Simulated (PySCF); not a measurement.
PySCF input (CCSD(T)/cc-pVDZ):

```python
from pyscf import gto, scf, mp, cc as ccmod

mol = gto.M(
    atom='''
    F    -1.46765236   -0.29091169    0.03213502
    C    -0.59791644    0.67053518   -0.01923397
    Cl    0.98802176   -0.08264740   -0.01022420
    ''',
    basis='cc-pvdz',
    charge=0,
    spin=0,
    verbose=4,
)

mf = scf.RHF(mol)
mf.conv_tol = 1e-10
mf.max_cycle = 100
mf.kernel()
mp2 = mp.MP2(mf, frozen=7).run()
cc = ccmod.CCSD(mf, frozen=7)
cc.max_cycle = 100
cc.kernel()
et = cc.ccsd_t()
print(f'E(CCSD(T)) = {cc.e_tot + et:.9f}')
```

End of the output:

```
Extra cycle  E= -596.713182279573  delta_E= 1.25e-12  |g|= 4.6e-07  |ddm|= 1.21e-06
converged SCF energy = -596.713182279573

******** <class 'pyscf.mp.mp2.RMP2'> ********
nocc = 9, nmo = 39
frozen orbitals 7
E(RMP2) = -597.148311737274  E_corr = -0.435129457701551
E(SCS-RMP2) = -597.133956868374  E_corr = -0.420774588801816
E_corr(same-spin) = -0.116977800507745
E_corr(oppo-spin) = -0.318151657193806

******** <class 'pyscf.cc.ccsd.CCSD'> ********
CC2 = 0
CCSD nocc = 9, nmo = 39
frozen orbitals 7
max_cycle = 100
direct = 0
conv_tol = 1e-07
conv_tol_normt = 1e-05
diis_space = 6
diis_start_cycle = 0
diis_start_energy_diff = 1e+09
Init t2, MP2 energy = -597.148311747152  E_corr(MP2) -0.435129467579068
Init E_corr(CCSD) = -0.435129467579157
cycle = 1  E_corr(CCSD) = -0.442680915581452  dE = -0.007551448  norm(t1,t2) = 0.0718034
cycle = 2  E_corr(CCSD) = -0.456383702100464  dE = -0.0137027865  norm(t1,t2) = 0.0261544
cycle = 3  E_corr(CCSD) = -0.456478680158767  dE = -9.49780583e-05  norm(t1,t2) = 0.0163843
cycle = 4  E_corr(CCSD) = -0.459660902460727  dE = -0.0031822223  norm(t1,t2) = 0.00811047
cycle = 5  E_corr(CCSD) = -0.459444142660954  dE = 0.0002167598  norm(t1,t2) = 0.00184223
cycle = 6  E_corr(CCSD) = -0.459353871893256  dE = 9.02707677e-05  norm(t1,t2) = 0.000763753
cycle = 7  E_corr(CCSD) = -0.459366223893496  dE = -1.23520002e-05  norm(t1,t2) = 0.000236384
cycle = 8  E_corr(CCSD) = -0.459375108213801  dE = -8.8843203e-06  norm(t1,t2) = 0.000106017
cycle = 9  E_corr(CCSD) = -0.45937467451218  dE = 4.33701621e-07  norm(t1,t2) = 4.39409e-05
cycle = 10  E_corr(CCSD) = -0.459373439388039  dE = 1.23512414e-06  norm(t1,t2) = 2.16062e-05
cycle = 11  E_corr(CCSD) = -0.459373734868924  dE = -2.95480885e-07  norm(t1,t2) = 4.75384e-06
cycle = 12  E_corr(CCSD) = -0.459373672899003  dE = 6.1969921e-08  norm(t1,t2) = 2.07474e-06
CCSD converged
E(CCSD) = -597.1725559524716  E_corr = -0.4593736728990028
CCSD(T) correction = -0.0136221281712912
E(CCSD(T)) = -597.186178081
```
